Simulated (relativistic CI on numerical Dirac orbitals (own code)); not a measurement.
## Electric-dipole transitions in At³⁹⁺

Calculated at this level of theory: Dirac-Coulomb-Breit CI, separate exchange-only KLI orbitals for each configuration, QED by a radiative potential, unscaled Slater integrals (own radial code, finite nucleus).

CI space (outside the closed core [Ar] 3d10): 4s²4p⁶4d¹⁰, 4s²4p⁶4d⁹4f, 4s²4p⁵4d¹⁰4f, 4s4p⁶4d¹⁰4f, 4s²4p⁶4d⁹5s, 4s²4p⁶4d⁹5p, 4s²4p⁶4d⁹5d, 4s²4p⁵4d¹⁰5s, 4p⁶4d¹⁰4f², 4p⁶4d⁹4f³, 4p⁵4d¹⁰4f³, 4p⁶4d⁹4f²5s, 4p⁶4d⁹4f²5p, 4p⁶4d⁹4f²5d. Double excitations out of closed p, d and f shells are left out; levels of such configurations are missing from the list, as are those of other unlisted configurations, and high levels can miss mixing partners. These lack a partner that the ground configuration has and come out too high: 4s²4p⁵4d¹⁰5s.

| λ vac (nm) | Lower | Upper | A (s⁻¹) | E lower (eV) | E upper (eV) |
| --- | --- | --- | --- | --- | --- |
| 1.4479 | 4s²4p⁶4d¹⁰ ¹S0 [1] | 4s²4p⁵4d¹⁰5s ¹P°1 [68] | 5.85e+12 | 0.000 | 856.308 |
| 1.7235 | 4s²4p⁶4d¹⁰ ¹S0 [1] | 4s²4p⁶4d⁹5p ¹P°1 [44] | 4.35e+12 | 0.000 | 719.388 |
| 3.0044 | 4s²4p⁶4d⁹4f ¹D°2 [15] | 4s²4p⁵4d¹⁰4f ³F2 [39] | 2.06e+12 | 289.345 | 702.021 |
| 3.0302 | 4s²4p⁶4d⁹4f ³D°2 [16] | 4s²4p⁵4d¹⁰4f ³D3 [40] | 1.78e+12 | 295.055 | 704.223 |
| 3.0410 | 4s²4p⁶4d⁹4f ¹H°5 [18] | 4s²4p⁵4d¹⁰4f ³G4 [41] | 3.44e+12 | 298.436 | 706.142 |
| 3.0444 | 4s²4p⁶4d⁹4f ³H°4 [14] | 4s²4p⁵4d¹⁰4f ³G3 [38] | 3.55e+12 | 287.115 | 694.372 |
| 3.0767 | 4s²4p⁶4d⁹4f ³G°4 [20] | 4s²4p⁵4d¹⁰4f ³G4 [41] | 1.56e+12 | 303.167 | 706.142 |
| 3.0837 | 4s²4p⁶4d⁹4f ³F°3 [19] | 4s²4p⁵4d¹⁰4f ³D3 [40] | 1.93e+12 | 302.157 | 704.223 |
| 3.1114 | 4s²4p⁶4d⁹4f ³G°3 [17] | 4s²4p⁵4d¹⁰4f ³G3 [38] | 1.41e+12 | 295.895 | 694.372 |
| 3.6769 | 4s²4p⁶4d¹⁰ ¹S0 [1] | 4s²4p⁶4d⁹4f ¹P°1 [21] | 8.02e+12 | 0.000 | 337.197 |
| 3.8756 | 4s²4p⁵4d¹⁰4f ³G5 [26] | 4s4p⁶4d¹⁰4f ³F°4 [62] | 1.71e+12 | 526.021 | 845.932 |
| 3.8858 | 4s²4p⁵4d¹⁰4f ³G4 [24] | 4s4p⁶4d¹⁰4f ³F°3 [60] | 1.68e+12 | 519.255 | 838.327 |
| 4.6276 | 4s²4p⁶4d⁹4f ³F°4 [10] | 4s²4p⁵4d¹⁰4f ³F4 [28] | 5.13e+11 | 266.184 | 534.109 |
| 4.6553 | 4s²4p⁶4d⁹4f ³H°5 [4] | 4s²4p⁵4d¹⁰4f ³G4 [24] | 1.26e+12 | 252.929 | 519.255 |
| 4.6615 | 4s²4p⁶4d⁹4f ³H°6 [8] | 4s²4p⁵4d¹⁰4f ³G5 [26] | 1.22e+12 | 260.044 | 526.021 |
| 4.6623 | 4s²4p⁶4d⁹4f ³F°3 [6] | 4s²4p⁵4d¹⁰4f ³F3 [25] | 4.56e+11 | 257.082 | 523.010 |
| 4.6659 | 4s²4p⁶4d⁹4f ³G°5 [11] | 4s²4p⁵4d¹⁰4f ³F4 [28] | 9.27e+11 | 268.384 | 534.109 |
| 4.6662 | 4s²4p⁶4d⁹4f ³P°1 [3] | 4s²4p⁵4d¹⁰4f ³D1 [22] | 6.06e+11 | 247.716 | 513.422 |
| 4.6664 | 4s²4p⁶4d⁹5s ³D3 [30] | 4s²4p⁵4d¹⁰5s ³P°2 [66] | 1.67e+12 | 588.688 | 854.385 |
| 4.6737 | 4s²4p⁶4d⁹4f ³D°2 [5] | 4s²4p⁵4d¹⁰4f ³D2 [23] | 5.83e+11 | 253.473 | 518.756 |
| 4.6782 | 4s²4p⁶4d⁹4f ³G°4 [7] | 4s²4p⁵4d¹⁰4f ³F3 [25] | 1.01e+12 | 257.985 | 523.010 |
| 4.6996 | 4s²4p⁶4d⁹4f ³F°4 [10] | 4s²4p⁵4d¹⁰4f ¹F3 [27] | 5.89e+11 | 266.184 | 530.004 |
| 4.7381 | 4s²4p⁶4d⁹4f ³F°3 [6] | 4s²4p⁵4d¹⁰4f ³D2 [23] | 6.57e+11 | 257.082 | 518.756 |
| 4.7580 | 4s²4p⁶4d⁹4f ³D°3 [12] | 4s²4p⁵4d¹⁰4f ¹F3 [27] | 5.85e+11 | 269.422 | 530.004 |
| 7.5038 | 4s²4p⁶4d⁹5p ³F°2 [36] | 4s²4p⁶4d⁹5d ³G3 [65] | 6.19e+11 | 686.350 | 851.579 |
| 7.5286 | 4s²4p⁶4d⁹5p ³F°3 [35] | 4s²4p⁶4d⁹5d ³G4 [51] | 6.18e+11 | 651.554 | 816.238 |
| 9.5760 | 4s²4p⁶4d⁹5s ³D2 [33] | 4s²4p⁶4d⁹5p ³F°3 [48] | 2.92e+11 | 625.104 | 754.578 |
| 9.5825 | 4s²4p⁶4d⁹5s ³D3 [30] | 4s²4p⁶4d⁹5p ³F°4 [42] | 2.93e+11 | 588.688 | 718.074 |
| 11.145 | 4s²4p⁶4d⁹5p ³F°3 [48] | 4s²4p⁶4d⁹5d ³G4 [70] | 2.49e+11 | 754.578 | 865.825 |
| 11.146 | 4s²4p⁶4d⁹5p ³F°4 [42] | 4s²4p⁶4d⁹5d ³G5 [55] | 2.49e+11 | 718.074 | 829.308 |

Terms are leading LS components. Brackets give the number of a level in order of energy, since labels repeat. The list gives strong lines, with weight on those to low levels, without lines whose two gauges differ by over a factor of 2.5, among the lowest 187 of 2548 levels, so that lines to higher ones, which can be the strongest, are missing. Levels whose partners in the same complex of configurations lie outside the list can be far off, and so can their lines. Rates are taken at the computed energies, electric ones in the length gauge.

At this charge energies of transitions that change n are usually good to better than 1 %, and those within a shell (Δn = 0) to a few per cent.

LS names give the leading component of a level, which can be under half, so a name can repeat, a term be missing and a line seem to break the LS rules.

The run behind this took 1.9 s (wall time) on one thread of Intel Xeon Platinum 8375C (Ice Lake). The host was shared with other jobs, which can slow a run.
